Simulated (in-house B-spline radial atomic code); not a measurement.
# RPBE excitations of the radon ion Rn⁸⁺

Method: RPBE. Computed with an all-electron radial atomic-structure program (B-spline basis): linear response of the closed shell [Xe] 4f14 5d10 with the functional's adiabatic kernel; scalar-relativistic (spin-free one-electron X2C), finite nucleus, no spin-orbit coupling, no double excitations, S, P, D and F terms only; shells from n = 3 respond. Only terms of natural parity with L up to 3 were computed.

Spin-orbit coupling is strong here, so these LS terms don't match observed levels.

Command:
```bash
python run_td.py task.json out
```
Settings (radii: box in bohr, nucleus in fm):
```
Z                        86
electrons                78
configuration            [Xe] 4f14 5d10
hamiltonian              x2c
method                   rpbe,pbe
box_radius               11.59
rms_radius               5.6915
intervals                68
```

Run time, properties included: 3.3 s on 1 thread of AMD EPYC 9R14 (Zen 4) (shared host).

The lowest states, in the order of their Tamm-Dancoff energies; the method's threshold (minus the highest occupied level) is 146.39 eV. Labels give the largest channel, * marks a mixed state, and oscillator strengths are full-response dipole values. Semilocal kernels can invert the small singlet-triplet splittings of Rydberg terms. Energies in eV:

| state | full response | Tamm-Dancoff | oscillator strength |
| --- | --- | --- | --- |
| 5d → 6s 3D | 34.12 | 34.15 | - |
| 5d → 6s 1D | 35.34 | 35.37 | - |
| 5d → 6p 3P | 54.40 | 54.44 | - |
| 5d → 6p 3F | 54.63 | 54.65 | - |
| 5d → 6p 1F | 55.24 | 55.24 | - |
| 5d → 6p 1P | 56.51 | 56.60 | 1.18 |
| 5d → 5f 3P | 70.37 | 70.42 | - |
| 5d → 5f 3F | ? | ? | - |
| 5d → 5f 1F | 73.47 | 73.52 | - |
| 5d → 6d 3S | 78.73 | 78.76 | - |
| 5d → 6d 3D | 79.44 | 79.45 | - |
| 5d → 6d 1D | 80.01 | 80.03 | - |
| 5d → 5f 1P | 83.47 | 84.91 | 8.06 |
| 5d → 6d 1S | 84.50 | 84.99 | - |
| 5d → 7s 3D | ? | ? | - |
| 5d → 7s 1D | 87.50 | 87.50 | - |
| 5d → 7p 3P | 95.89 | 95.90 | - |
| 5d → 7p 3F | 96.01 | 96.02 | - |
| 5d → 7p 1F | 96.21 | 96.21 | - |
| 5d → 7p 1P | 96.60 | 96.65 | 0.451 |
| 5d → 6f 3P | 102.99 | 103.00 | - |
| 5d → 6f 3F | 103.31 | 103.32 | - |

Task: Where does 5d → 5f 3F lie?

Result: At 71.34 eV in full response, 71.37 eV in Tamm-Dancoff.

Task: Where does 5d → 7s 3D lie?

Result: At 87.22 eV in full response, 87.23 eV in Tamm-Dancoff.

Task: How large is the singlet-triplet splitting of 5d → 6s (D terms) in Tamm-Dancoff?

Result: 1.22 eV, from the unrounded values.

Task: What polarisabilities and dispersion coefficient does the method give?

Result: Dipole 1.528 bohr³, quadrupole 2.349 bohr⁵, C6 5.781 hartree·bohr⁶ for two such species.
